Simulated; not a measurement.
Results of a calculation; reference values are marked as such.
All-electron atom: Bk3+ in [Rn] 5f8.

Level of theory: scalar-relativistic Kohn-Sham, RPBE, spin-polarised, spherical densities, finite nucleus; open shells are filled with parallel spins first (spin-orbit coupling, left out, can overturn this in heavy ions); Fermi nuclear charge, rms radius 5.82 fm (estimated from 0.836 A^(1/3) + 0.57 fm) (a radial shooting solver on a logarithmic mesh with Libxc functionals).

Energy parts (hartree):
total: -32047.5587
kinetic: 38541.7794
electron-nucleus: -81810.9046
Hartree: 11741.5467
exchange-correlation: -519.9802

Orbitals (lengths in bohr, moments of r in powers of bohr; r(max) is where P^2 peaks):
| orbital | occ. | eigenvalue (hartree) | <r> | <1/r> | r(max) | <r^4> |
|---|---|---|---|---|---|---|
| 1s down | 1 | -4854.248 | 0.01260 | 135.3 | 0.007360 | 1.471e-07 |
| 1s up | 1 | -4854.248 | 0.01260 | 135.3 | 0.007360 | 1.471e-07 |
| 2s up | 1 | -927.4447 | 0.05284 | 31.93 | 0.04444 | 0.00001959 |
| 2s down | 1 | -927.4440 | 0.05284 | 31.93 | 0.04444 | 0.00001959 |
| 2p up | 3 | -755.8989 | 0.05000 | 25.86 | 0.03857 | 0.00001887 |
| 2p down | 3 | -755.8981 | 0.04999 | 25.86 | 0.03857 | 0.00001887 |
| 3s up | 1 | -238.9188 | 0.1365 | 11.71 | 0.1262 | 0.0006890 |
| 3s down | 1 | -238.8908 | 0.1365 | 11.71 | 0.1262 | 0.0006889 |
| 3p up | 3 | -191.8733 | 0.1419 | 10.02 | 0.1303 | 0.0008569 |
| 3p down | 3 | -191.8436 | 0.1419 | 10.02 | 0.1303 | 0.0008568 |
| 3d up | 5 | -154.2517 | 0.1295 | 9.236 | 0.1068 | 0.0006667 |
| 3d down | 5 | -154.2284 | 0.1295 | 9.237 | 0.1068 | 0.0006665 |
| 4s up | 1 | -63.50156 | 0.2938 | 5.129 | 0.2803 | 0.01354 |
| 4s down | 1 | -63.48406 | 0.2939 | 5.128 | 0.2803 | 0.01354 |
| 4p up | 3 | -48.15950 | 0.3188 | 4.449 | 0.3021 | 0.01931 |
| 4p down | 3 | -48.14533 | 0.3188 | 4.448 | 0.3021 | 0.01930 |
| 4d up | 5 | -33.84237 | 0.3298 | 4.016 | 0.3046 | 0.02389 |
| 4d down | 5 | -33.82646 | 0.3297 | 4.016 | 0.3047 | 0.02385 |
| 4f up | 7 | -19.09482 | 0.3214 | 3.678 | 0.2619 | 0.02529 |
| 4f down | 7 | -19.06845 | 0.3214 | 3.678 | 0.2620 | 0.02521 |
| 5s up | 1 | -15.24899 | 0.6019 | 2.350 | 0.5747 | 0.2288 |
| 5s down | 1 | -15.16263 | 0.6005 | 2.358 | 0.5739 | 0.2266 |
| 5p up | 3 | -10.39689 | 0.6802 | 2.010 | 0.6414 | 0.3829 |
| 5p down | 3 | -10.28442 | 0.6783 | 2.018 | 0.6401 | 0.3789 |
| 5d up | 5 | -5.58825 | 0.7887 | 1.684 | 0.7180 | 0.7475 |
| 5d down | 5 | -5.45361 | 0.7866 | 1.691 | 0.7157 | 0.7432 |
| 6s up | 1 | -3.07009 | 1.309 | 1.012 | 1.205 | 5.203 |
| 6s down | 1 | -2.94594 | 1.322 | 1.000 | 1.210 | 5.444 |
| 6p up | 3 | -1.89225 | 1.611 | 0.8017 | 1.445 | 12.45 |
| 6p down | 3 | -1.80314 | 1.639 | 0.7851 | 1.460 | 13.45 |
| 5f up | 7 | -1.22036 | 1.149 | 1.149 | 0.8901 | 5.000 |
| 5f down | 1 | -1.08720 | 1.179 | 1.131 | 0.8884 | 5.958 |

The highest occupied level is 5f down at -29.584 eV. The electron density at the nucleus is 1.055e+07 e/bohr^3 (large components only). Spin moment in Bohr magnetons: 6. Summed over all electrons, <r^2> = 49.64 bohr^2, which gives a Langevin (diamagnetic) susceptibility term of -39.3 x 10^-6 cm^3/mol.

The calculation behind this took 0.44 s of wall time on one thread (processor not recorded).
